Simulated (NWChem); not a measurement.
```tsv
	SMILES	formula	geometry optimised at
A	[BeH][SiH3]	BeSiH4	PBE0/def2-SVP
B	F[SiH2]C(F)=C	C2H4F2Si	PBE-D3(BJ)/def2-SVP
C	C[Si]F	CH3FSi, singlet	PBE0/def2-SVP
D	[Al]([CH3])([F])[SH]	CH4AlFS	PBE0/def2-SVP
```

Task: Rank by static isotropic polarisability, lowest first, as NWChem gives it at LDA (Slater exchange, VWN5)/6-31+G*. Flexible species stand in one conformer each, which need not be the lowest.

Result: C (44.5 bohr³), A (47.5 bohr³), B (50.9 bohr³), D (56.5 bohr³)
